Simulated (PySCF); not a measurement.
C4H5Si, charge +1, singlet, geometry from GFN2-xTB (a state made from the parent by changing its charge); WB97X/6-31G (PySCF).

Here is a job for PySCF.
```python
from pyscf import gto, scf, dft

mol = gto.Mole()
mol.atom = '''
    C    -0.58722347   -1.34233071   -0.01665540
    C     0.72483866   -1.11555901   -0.21402947
    Si    1.00410649    0.74584399   -0.10262398
    C    -0.82971314    1.03765891    0.22474809
    C    -1.43890374   -0.16266385    0.22373427
    H    -1.03131349   -2.32559879   -0.02655408
    H     1.44215828   -1.89772711   -0.39860849
    H     2.16313959    1.60676650   -0.22108212
    H    -1.34834372    1.96741197    0.38902024
    H    -2.49712141   -0.29530048    0.38717522
'''
mol.basis = '6-31g'
mol.charge = 1
mol.verbose = 4
mol.build()

mf = dft.RKS(mol)
mf.xc = 'wb97x'
mf.grids.atom_grid = (50, 194)
mf.kernel()
```

The log (banner, timings and long lists left out):

```
PySCF version 2.14.0

[INPUT] verbose = 4
[INPUT] num. atoms = 10
[INPUT] num. electrons = 42
[INPUT] charge = 1
[INPUT] spin (= nelec alpha-beta = 2S) = 0
[INPUT] symmetry False subgroup None
[INPUT] Mole.unit = angstrom
[INPUT] Symbol           X                Y                Z      unit          X                Y                Z       unit  Magmom
[INPUT]  1 C     -0.587223470000  -1.342330710000  -0.016655400000 AA   -1.109691532217  -2.536637410493  -0.031474144495 Bohr   0.0
[INPUT]  2 C      0.724838660000  -1.115559010000  -0.214029470000 AA    1.369746551897  -2.108101004691  -0.404457080886 Bohr   0.0
[INPUT]  3 Si     1.004106490000   0.745843990000  -0.102623980000 AA    1.897486265998   1.409440872753  -0.193931216013 Bohr   0.0
[INPUT]  4 C     -0.829713140000   1.037658910000   0.224748090000 AA   -1.567930596553   1.960891150615   0.424712337119 Bohr   0.0
[INPUT]  5 C     -1.438903740000  -0.162663850000   0.223734270000 AA   -2.719133988212  -0.307390126867   0.422796494979 Bohr   0.0
[INPUT]  6 H     -1.031313490000  -2.325598790000  -0.026554080000 AA   -1.948900044669  -4.394744788720  -0.050179938690 Bohr   0.0
[INPUT]  7 H      1.442158280000  -1.897727110000  -0.398608490000 AA    2.725284177474  -3.586184497062  -0.753260877026 Bohr   0.0
[INPUT]  8 H      2.163139590000   1.606766500000  -0.221082120000 AA    4.087741394304   3.036348631126  -0.417784657838 Bohr   0.0
[INPUT]  9 H     -1.348343720000   1.967411970000   0.389020240000 AA   -2.548000352577   3.717869797491   0.735141710513 Bohr   0.0
[INPUT] 10 H     -2.497121410000  -0.295300480000   0.387175220000 AA   -4.718875564688  -0.558037031653   0.731655128018 Bohr   0.0

nuclear repulsion = 190.895538800079
number of shells = 37
number of NR pGTOs = 154
number of NR cGTOs = 59
basis = 6-31g
ecp = {}

******** <class 'pyscf.dft.rks.RKS'> ********
method = RKS
initial guess = minao
damping factor = 0
level_shift factor = 0
DIIS = <class 'pyscf.scf.diis.CDIIS'>
diis_start_cycle = 1
diis_space = 8
diis_damp = 0
SCF conv_tol = 1e-09
SCF conv_tol_grad = None
SCF max_cycles = 50
direct_scf = True
direct_scf_tol = 1e-13
XC library pyscf.dft.libxc version 7.1.2
    S. Lehtola, C. Steigemann, M. J. T. Oliveira, and M. A. L. Marques,  SoftwareX 7, 1–5 (2018)
XC functionals = wb97x
    J.-D. Chai and M. Head-Gordon,  J. Chem. Phys. 128, 084106 (2008)
radial grids:
    Treutler-Ahlrichs [JCP 102, 346 (1995); DOI:10.1063/1.469408] (M4) radial grids

becke partition: Becke, JCP 88, 2547 (1988); DOI:10.1063/1.454033
pruning grids: <function nwchem_prune>
grids dens level: 3
symmetrized grids: False
atomic radii adjust function: <function treutler_atomic_radii_adjust>
User specified grid scheme (50, 194)
small_rho_cutoff = 0
Set gradient conv threshold to 3.16228e-05
Initial guess from minao.
tot grids = 65824
init E= -445.567572662118
  HOMO = -0.25607773723517  LUMO = -0.152324415057158  gap/eV = 2.82327
cycle= 1 E= -444.385972766599  delta_E= 1.18  |g|= 0.314  |ddm|=    3
  HOMO = -0.533198824188105  LUMO = -0.31184461601261  gap/eV = 6.02335
cycle= 2 E= -444.427186869189  delta_E= -0.0412  |g|= 0.116  |ddm|= 0.884
  HOMO = -0.540862645770806  LUMO = -0.271964282523632  gap/eV = 7.31710
cycle= 3 E= -444.431110754957  delta_E= -0.00392  |g|= 0.0444  |ddm|= 0.201
  HOMO = -0.530819930891699  LUMO = -0.265002537297843  gap/eV = 7.23326
cycle= 4 E= -444.431621043463  delta_E= -0.00051  |g|= 0.0172  |ddm|= 0.0662
  HOMO = -0.530701802237145  LUMO = -0.266152915362788  gap/eV = 7.19874
cycle= 5 E= -444.431706810837  delta_E= -8.58e-05  |g|= 0.00468  |ddm|= 0.0276
  HOMO = -0.531677427319791  LUMO = -0.266624347657587  gap/eV = 7.21246
cycle= 6 E= -444.43171406296  delta_E= -7.25e-06  |g|= 0.000916  |ddm|= 0.00629
  HOMO = -0.531524674626713  LUMO = -0.266536906200744  gap/eV = 7.21068
cycle= 7 E= -444.431714597084  delta_E= -5.34e-07  |g|= 0.000133  |ddm|= 0.00227
  HOMO = -0.53155364151853  LUMO = -0.266524007061481  gap/eV = 7.21182
cycle= 8 E= -444.431714620288  delta_E= -2.32e-08  |g|= 2.63e-05  |ddm|= 0.000492
  HOMO = -0.531552824136197  LUMO = -0.266522976593252  gap/eV = 7.21183
cycle= 9 E= -444.431714621044  delta_E= -7.55e-10  |g|= 6.05e-06  |ddm|= 8.58e-05
  HOMO = -0.531552918635525  LUMO = -0.266523265105293  gap/eV = 7.21182
Extra cycle  E= -444.431714621084  delta_E= -4e-11  |g|= 3.15e-06  |ddm|= 1.59e-05
converged SCF energy = -444.431714621084
```
